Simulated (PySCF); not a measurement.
Members of one family of related compounds. Method used: PySCF 2.14.0, density-fitted response routines, TDDFT PBE0/def2-SVPD, vertical, gas phase, core orbitals frozen in the response. Geometries: PBE0-D3(BJ)/def2-SVP; one conformer of each isolated species. Triplets are in the Tamm–Dancoff approximation. Atoms past krypton carry core potentials; spin–orbit coupling is left out.

Question: Rank by computed HOMO–LUMO gap, highest first.
A. `C[CH2][Ga]([CH2]C)([CH2]C)<-[NH2]C` (Ga(NH2Me)Et3)
B. `C[CH2][Ga]([CH2]C)([CH2]C)<-[n]1ccccc1` (Ga(py)Et3)
C. `CC#[N]->[Ga]([CH2]C)([CH2]C)[CH2]C` (Ga(NCMe)Et3)
D. `C[CH2][Ga]([CH2]C)([CH2]C)<-[O]=C(C)C` (Ga(OCMe2)Et3)
E. `CC[O](CC)->[Ga]([CH2]C)([CH2]C)[CH2]C` (Ga(OEt2)Et3)
F. `C[CH2][Ga]([CH2]C)([CH2]C)<-[Te](C)C` (Ga(TeMe2)Et3)
G. `C[CH2][Ga]([CH2]C)([CH2]C)<-[NH](C)C` (Ga(NHMe2)Et3)

Answer: E (6.49 eV), G (6.26 eV), A (6.09 eV), C (5.69 eV), F (5.37 eV), D (4.50 eV), B (4.20 eV).

```csv
SMILES,gap (eV),T1 (eV),LUMO (eV),S1 (eV),f (S1),S1 mainly
CC[O](CC)->[Ga]([CH2]C)([CH2]C)[CH2]C,6.49,5.47,0.26,5.58,0.012,H→L (90%)
C[CH2][Ga]([CH2]C)([CH2]C)<-[NH](C)C,6.26,5.27,0.03,5.33,0.006,H→L (96%)
C[CH2][Ga]([CH2]C)([CH2]C)<-[NH2]C,6.09,5.10,-0.15,5.15,0.005,H→L (88%)
CC#[N]->[Ga]([CH2]C)([CH2]C)[CH2]C,5.69,4.60,-0.41,4.71,0.000,H-1/H→L/L+1 (≥83%)
C[CH2][Ga]([CH2]C)([CH2]C)<-[Te](C)C,5.37,3.90,-0.97,4.33,0.000,H-2→L (70%)
C[CH2][Ga]([CH2]C)([CH2]C)<-[O]=C(C)C,4.50,3.50,-1.64,3.54,0.003,H→L (99%)
C[CH2][Ga]([CH2]C)([CH2]C)<-[n]1ccccc1,4.20,3.26,-1.90,3.38,0.015,H-1→L (58%)
```

H and L stand for HOMO and LUMO. A slash joins orbitals within 0.01 eV of each other, whose weights are summed (≥ marks a lower bound).


Run times: 7 timed runs behind this (TDDFT PBE0/def2-SVPD; inputs of 28 to 37 atoms) took 85 s to 4 min of wall time each (median 1.9 min), on 2 threads of various AMD EPYC and Intel Xeon processors. The hosts were shared with other jobs.
